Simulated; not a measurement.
Born–Oppenheimer molecular dynamics of ClFGeH$_{2}$ (5 atoms, charge 0, multiplicity 1). It starts at the highest image of a converged band, a first-order saddle point between two minima.

Computed with RKS PBE/def2-SVP.

| Property | Result |
| --- | --- |
| ensemble | NVE (velocity Verlet) |
| time step | 0.5 fs |
| steps asked | 200 |
| starting velocities drawn for | 300 K |
| seed | 11923 |

Frames 0.5 fs apart, positions in Å, forces in eV/Å.

Velocities at 80 fs (Å/ps):

```
Ge 5.10 1.70 2.53
H -46.14 -56.83 -31.26
F -18.50 2.00 -3.76
H 45.27 19.60 -46.21
Cl -0.50 -3.49 -0.96
```

```xyz
5
Properties=species:S:1:pos:R:3:forces:R:3 time_fs=80 energy_less_start_eV=-0.966 T=2790
Ge -0.205 0.069 0.348 -1.56 -1.56 3.00
H -0.555 0.035 2.042 0.90 -0.45 -1.56
F 1.542 -0.112 0.256 -0.25 0.88 -0.40
H -1.474 0.983 0.206 0.79 0.79 -1.22
Cl -0.833 -1.723 -0.750 0.13 0.33 0.18
5
Properties=species:S:1:pos:R:3:forces:R:3 time_fs=80.5 energy_less_start_eV=-1.041 T=2984
Ge -0.203 0.070 0.349 -1.82 -1.69 2.86
H -0.577 0.006 2.024 0.91 -0.39 -1.48
F 1.532 -0.111 0.254 0.03 0.87 -0.38
H -1.450 0.994 0.182 0.73 0.84 -1.19
Cl -0.833 -1.724 -0.750 0.14 0.36 0.19
5
Properties=species:S:1:pos:R:3:forces:R:3 time_fs=81 energy_less_start_eV=-1.121 T=3191
Ge -0.200 0.071 0.351 -2.08 -1.80 2.69
H -0.597 -0.024 2.003 0.92 -0.32 -1.38
F 1.523 -0.110 0.252 0.34 0.84 -0.36
H -1.425 1.007 0.154 0.69 0.88 -1.14
Cl -0.833 -1.726 -0.751 0.14 0.39 0.19
5
Properties=species:S:1:pos:R:3:forces:R:3 time_fs=81.5 energy_less_start_eV=-1.204 T=3405
Ge -0.198 0.072 0.352 -2.37 -1.90 2.49
H -0.615 -0.054 1.979 0.91 -0.25 -1.24
F 1.514 -0.108 0.250 0.67 0.81 -0.35
H -1.398 1.022 0.124 0.65 0.91 -1.09
Cl -0.833 -1.728 -0.751 0.14 0.42 0.19
5
Properties=species:S:1:pos:R:3:forces:R:3 time_fs=82 energy_less_start_eV=-1.288 T=3619
Ge -0.195 0.072 0.354 -2.67 -1.96 2.25
H -0.630 -0.085 1.952 0.88 -0.18 -1.07
F 1.505 -0.107 0.248 1.01 0.78 -0.34
H -1.369 1.039 0.091 0.64 0.92 -1.03
Cl -0.834 -1.730 -0.752 0.14 0.45 0.19
5
Properties=species:S:1:pos:R:3:forces:R:3 time_fs=82.5 energy_less_start_eV=-1.368 T=3824
Ge -0.193 0.073 0.355 -2.98 -1.99 1.96
H -0.643 -0.117 1.922 0.84 -0.12 -0.86
F 1.496 -0.106 0.246 1.37 0.74 -0.32
H -1.339 1.058 0.056 0.64 0.89 -0.96
Cl -0.834 -1.731 -0.752 0.13 0.47 0.18
5
Properties=species:S:1:pos:R:3:forces:R:3 time_fs=83 energy_less_start_eV=-1.441 T=4012
Ge -0.191 0.073 0.357 -3.32 -1.97 1.62
H -0.655 -0.149 1.890 0.77 -0.06 -0.61
F 1.487 -0.104 0.244 1.75 0.70 -0.31
H -1.308 1.079 0.019 0.66 0.84 -0.87
Cl -0.834 -1.733 -0.753 0.13 0.49 0.17
5
Properties=species:S:1:pos:R:3:forces:R:3 time_fs=83.5 energy_less_start_eV=-1.503 T=4172
Ge -0.189 0.074 0.359 -3.66 -1.91 1.22
H -0.664 -0.181 1.857 0.68 -0.01 -0.32
F 1.478 -0.102 0.242 2.14 0.66 -0.31
H -1.274 1.103 -0.021 0.71 0.75 -0.76
Cl -0.834 -1.734 -0.753 0.12 0.50 0.16
5
Properties=species:S:1:pos:R:3:forces:R:3 time_fs=84 energy_less_start_eV=-1.550 T=4293
Ge -0.187 0.074 0.361 -4.00 -1.78 0.77
H -0.672 -0.213 1.822 0.57 0.03 0.01
F 1.470 -0.101 0.239 2.54 0.60 -0.30
H -1.239 1.128 -0.062 0.77 0.63 -0.63
Cl -0.834 -1.736 -0.753 0.12 0.52 0.15
5
Properties=species:S:1:pos:R:3:forces:R:3 time_fs=84.5 energy_less_start_eV=-1.579 T=4368
Ge -0.185 0.074 0.362 -4.33 -1.61 0.28
H -0.678 -0.245 1.788 0.44 0.05 0.36
F 1.462 -0.099 0.237 2.95 0.55 -0.29
H -1.203 1.155 -0.105 0.83 0.48 -0.48
Cl -0.835 -1.737 -0.754 0.11 0.53 0.13
5
Properties=species:S:1:pos:R:3:forces:R:3 time_fs=85 energy_less_start_eV=-1.588 T=4391
Ge -0.184 0.075 0.364 -4.65 -1.38 -0.24
H -0.684 -0.277 1.755 0.29 0.06 0.73
F 1.454 -0.097 0.235 3.35 0.49 -0.29
H -1.164 1.183 -0.149 0.90 0.30 -0.31
Cl -0.835 -1.739 -0.754 0.10 0.53 0.11
5
Properties=species:S:1:pos:R:3:forces:R:3 time_fs=85.5 energy_less_start_eV=-1.578 T=4364
Ge -0.182 0.075 0.366 -4.95 -1.12 -0.76
H -0.689 -0.309 1.724 0.14 0.05 1.09
F 1.447 -0.095 0.233 3.75 0.43 -0.29
H -1.123 1.211 -0.194 0.96 0.10 -0.12
Cl -0.835 -1.740 -0.754 0.09 0.54 0.08
```

Of the whole run (100 fs, mean temperature of the second half 2760 K): The conserved energy stayed within 0.38 meV per atom of its start (net change -0.14 meV per atom), so the integration is sound. The kinetic energy rose, since the run started high on the potential surface and went downhill. A run of 0.1 ps of so small a system gives no equilibrium averages. The orbitals stay closed-shell, which can raise the energy where a bond breaks towards radicals; this wasn't checked here.

The run took 5.2 min on 1 thread of Arm Neoverse V1, on a shared host, peak memory 0.12 GiB.
